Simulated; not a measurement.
Reactions of H4N2Zn, SMILES `[NH2][Zn][NH2]`.

Isolated molecules relaxed with PBE0-D4/def2-TZVP; ΔE leaves out vibrations. CCSD(T)/CBS adds triple-zeta CCSD(T) − MP2 to the extrapolated MP2 energy (def2 sets, frozen cores). This one scheme is used for every species. Functionals use def2-TZVPP. B3LYP here is the variant with VWN-RPA as its local correlation; programs differ in this. For Br outer-core shells are correlated without core-valence functions, which leaves a few kJ/mol of doubt a bond. Scalar relativity is left out up to krypton. One conformer a species, not always the lowest.

| reaction | ωB97M-V (eV) | B3LYP-D4 (eV) | PBE0-D4 (eV) |
| --- | --- | --- | --- |
| `[NH2][Zn][NH2]` + HBr → `[NH2][Zn][Br]` + NH₃ | -1.42 | -1.39 | -1.44 |
| `[NH2][Zn][NH2]` + acetaldehyde → `[NH2][Zn][CH2]C=O` + NH₃ | 0.10 | 0.09 | 0.05 |
| `[NH2][Zn][NH2]` + `C[SiH3]` → `C[SiH2][Zn][NH2]` + NH₃ | -0.12 | -0.13 | -0.21 |
| `[NH2][Zn][NH2]` + H₂ → `[NH2][ZnH]` + NH₃ | -0.14 | -0.13 | -0.15 |

Q: Give the CCSD(T)/CBS values in the same order. (Best estimate.)

A: The calculation gave: -1.43, 0.12, -0.08, -0.04 eV.

Largest T1 diagnostic: 0.016, for `[NH2][Zn][CH2]C=O`.

Wall-clock times of runs on species here (2 to 11 atoms): PBE0-D4/def2-TZVPP single point (10 runs), 0.05 to 7.5 s each; PBE0-D4/def2-TZVP vibrational analysis (9 runs), 0.15 s to 4.9 min each. They ran on 2 to 4 threads of various AMD EPYC, Arm Neoverse and Intel Xeon processors (where recorded). Some hosts were shared, so the times are rough. The program was a development build.
